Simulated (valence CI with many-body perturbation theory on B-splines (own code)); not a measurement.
Rn¹⁴⁺: E2, M1 decay

Calculated by relativistic CI+MBPT: four valence electrons over a frozen Dirac-Fock core [Xe] 4f14, a basis of 7 s, 7 p, 8 d, 6 f, 4 g, 1 h functions for each j, with the one-electron correlation potential Σ1 (screened to all orders), the two-electron term Σ2, the three-electron term Σ3, Breit, model QED; selected single and double excitations, second order for the rest, scaled by the run's own slope (own B-spline code, finite nucleus).

No measured spectrum was set against this ion. As an estimate, terms of the open shell hold to 2 to 4 % of their energy, and close levels can change places. Excitations out of the core, of the other parity, are not computed and may begin above about 60.5 eV (a cautious bound); beyond it only levels of the ground parity were kept, without lifetimes.

Lines 51 to 100 of 120 in falling wavelength, among levels below 488210 cm⁻¹, chosen from the decays that carry over 1 % of a level's rate. Wavelengths and rates use the calculated energies, so an error of 2000 cm⁻¹ moves a line at 205.7 nm by 4.1 % and its rate by three times that or more. Electric multipoles are in the length gauge, E1 and E2 with the static RPA response of the core. S is in atomic units (e²a₀⁴ for E2 and M2, e²a₀⁶ for E3), for M1 in squared Bohr magnetons. Weak lines are less certain than strong ones. Lines between different terms over intervals too small for the method are left out, as are lines whose strength nearly cancels.

Levels are named by their leading jj configuration (3d3/2^4 stands for four electrons in 3d with j = 3/2), which in mixed levels can hold well under half, so a name can repeat and another be missing. Letters in brackets count levels of one name in rising energy.

```tsv
λ vac (nm)	Upper	Lower	Type	A (s⁻¹)	S (a.u.)
205.7	(5d3/2 5d5/2^3) J=5	(5d3/2^2 5d5/2^2) J=5	M1	5.48e+02	1.95e+00
205.0	(5d3/2^3 5d5/2) J=2	(5d3/2^4) J=0	E2	1.38e+00	2.23e-01
204.5	(5d3/2 5d5/2^3) J=2 [a]	(5d3/2^2 5d5/2^2) J=2 [b]	M1	6.31e+02	1.00e+00
202.1	(5d3/2 5d5/2^3) J=3 [a]	(5d3/2^2 5d5/2^2) J=2 [a]	M1	1.98e+03	4.25e+00
201.6	(5d3/2^2 5d5/2^2) J=4 [b]	(5d3/2^3 5d5/2) J=3	M1	2.43e+02	6.64e-01
201.2	(5d3/2 5d5/2^3) J=2 [a]	(5d3/2^2 5d5/2^2) J=3 [b]	M1	9.24e+02	1.39e+00
200.0	(5d3/2^2 5d5/2^2) J=3 [b]	(5d3/2^3 5d5/2) J=3	M1	1.25e+02	2.60e-01
196.8	(5d3/2^2 5d5/2^2) J=2 [b]	(5d3/2^3 5d5/2) J=3	M1	5.17e+00	7.31e-03
196.2	(5d3/2 5d5/2^3) J=6	(5d3/2^2 5d5/2^2) J=5	M1	9.51e+02	3.46e+00
195.4	(5d3/2 5d5/2^3) J=3 [b]	(5d3/2^2 5d5/2^2) J=2 [b]	M1	4.65e+02	9.00e-01
194.5	(5d3/2 5d5/2^3) J=3 [c]	(5d3/2^2 5d5/2^2) J=4 [c]	M1	5.99e+02	1.14e+00
193.8	(5d3/2 5d5/2^3) J=4 [a]	(5d3/2^2 5d5/2^2) J=3 [a]	M1	7.43e+02	1.80e+00
192.3	(5d3/2 5d5/2^3) J=3 [b]	(5d3/2^2 5d5/2^2) J=3 [b]	M1	9.32e+02	1.72e+00
191.1	(5d3/2 5d5/2^3) J=3 [c]	(5d3/2^2 5d5/2^2) J=2 [c]	M1	5.84e+02	1.06e+00
190.9	(5d3/2 5d5/2^3) J=3 [b]	(5d3/2^2 5d5/2^2) J=4 [b]	M1	3.30e+02	5.95e-01
190.9	(5d3/2 5d5/2^3) J=1 [b]	(5d3/2^2 5d5/2^2) J=2 [c]	M1	8.18e+02	6.33e-01
190.3	(5d3/2^2 5d5/2^2) J=2 [a]	(5d3/2^3 5d5/2) J=1	M1	1.89e+03	2.41e+00
188.4	(5d3/2^2 5d5/2^2) J=4 [b]	(5d3/2^3 5d5/2) J=4	M1	1.65e+01	3.68e-02
187.0	(5d3/2^2 5d5/2^2) J=3 [b]	(5d3/2^3 5d5/2) J=4	M1	8.76e+02	1.49e+00
183.9	(5d3/2 5d5/2^3) J=4 [a]	(5d3/2^2 5d5/2^2) J=4 [a]	M1	1.55e+03	3.21e+00
182.5	(5d3/2 5d5/2^3) J=4 [b]	(5d3/2^2 5d5/2^2) J=4 [c]	M1	1.03e+03	2.09e+00
181.7	(5d3/2 5d5/2^3) J=0	(5d3/2^2 5d5/2^2) J=1	M1	2.06e+03	4.58e-01
177.3	(5d3/2^2 5d5/2^2) J=3 [b]	(5d3/2^3 5d5/2) J=2	M1	5.31e+01	7.69e-02
177.0	(5d3/2 5d5/2^3) J=1 [a]	(5d3/2^2 5d5/2^2) J=2 [a]	M1	1.82e+03	1.12e+00
174.8	(5d3/2^2 5d5/2^2) J=2 [b]	(5d3/2^3 5d5/2) J=2	M1	2.21e+02	2.19e-01
174.7	(5d3/2^2 5d5/2^2) J=2 [d]	(5d3/2^2 5d5/2^2) J=2 [a]	M1	1.39e+01	1.37e-02
173.0	(5d3/2 5d5/2^3) J=2 [a]	(5d3/2^2 5d5/2^2) J=1	M1	6.37e+02	6.11e-01
171.2	(5d3/2 5d5/2^3) J=5	(5d3/2^2 5d5/2^2) J=4 [a]	M1	2.73e+02	5.59e-01
169.7	(5d3/2 5d5/2^3) J=2 [b]	(5d3/2^2 5d5/2^2) J=2 [c]	M1	8.13e+02	7.36e-01
162.6	(5d3/2 5d5/2^3) J=1 [a]	(5d3/2^2 5d5/2^2) J=0 [a]	M1	2.01e+03	9.62e-01
146.8	(5d3/2 5d5/2^3) J=2 [a]	(5d3/2^2 5d5/2^2) J=3 [a]	M1	1.11e+03	6.51e-01
146.5	(5d3/2^2 5d5/2^2) J=2 [c]	(5d3/2^3 5d5/2) J=3	M1	2.21e+03	1.29e+00
144.5	(5d3/2^2 5d5/2^2) J=4 [c]	(5d3/2^3 5d5/2) J=3	M1	5.67e+02	5.71e-01
143.2	(5d3/2 5d5/2^3) J=1 [b]	(5d3/2^2 5d5/2^2) J=2 [b]	M1	8.90e+01	2.91e-02
142.0	(5d3/2 5d5/2^3) J=3 [b]	(5d3/2^2 5d5/2^2) J=3 [a]	M1	3.27e+02	2.43e-01
140.9	(5d3/2 5d5/2^3) J=3 [c]	(5d3/2^2 5d5/2^2) J=4 [b]	M1	8.48e+01	6.15e-02
139.1	(5d3/2 5d5/2^3) J=3 [b]	(5d3/2^2 5d5/2^2) J=2 [a]	M1	5.78e+01	4.04e-02
136.6	(5d3/2 5d5/2^3) J=3 [b]	(5d3/2^2 5d5/2^2) J=4 [a]	M1	4.02e+02	2.66e-01
136.5	(5d3/2^2 5d5/2^2) J=2 [b]	(5d3/2^3 5d5/2) J=1	M1	1.32e+02	6.22e-02
135.2	(5d3/2 5d5/2^3) J=4 [b]	(5d3/2^2 5d5/2^2) J=3 [b]	M1	7.23e+02	5.96e-01
134.0	(5d3/2^2 5d5/2^2) J=2 [c]	(5d3/2^3 5d5/2) J=2	M1	5.08e+02	2.27e-01
127.0	(5d3/2 5d5/2^3) J=1 [b]	(5d3/2^2 5d5/2^2) J=1	M1	4.15e+02	9.46e-02
126.5	(5d3/2^2 5d5/2^2) J=0 [b]	(5d3/2^2 5d5/2^2) J=1	M1	7.50e+02	5.63e-02
125.7	(5d3/2 5d5/2^3) J=3 [a]	(5d3/2^3 5d5/2) J=3	M1	8.20e+01	4.22e-02
120.2	(5d3/2 5d5/2^3) J=4 [a]	(5d3/2^3 5d5/2) J=3	M1	8.46e+01	4.90e-02
117.3	(5d3/2 5d5/2^3) J=2 [b]	(5d3/2^2 5d5/2^2) J=1	M1	4.55e+02	1.36e-01
117.1	(5d3/2 5d5/2^3) J=4 [b]	(5d3/2^2 5d5/2^2) J=5	M1	1.17e+03	6.28e-01
116.3	(5d3/2 5d5/2^3) J=3 [a]	(5d3/2^3 5d5/2) J=2	M1	2.99e+02	1.22e-01
114.5	(5d3/2^2 5d5/2^2) J=2 [d]	(5d3/2^3 5d5/2) J=3	E2	1.41e+01	1.24e-01
114.5	(5d3/2^2 5d5/2^2) J=2 [d]	(5d3/2^3 5d5/2) J=3	M1	6.38e+00	1.78e-03
```

Timing: the calculation behind this took 6.2 min (wall time) on one thread of Intel Xeon at 2.3 GHz. The host was shared with other jobs, which can slow a run.
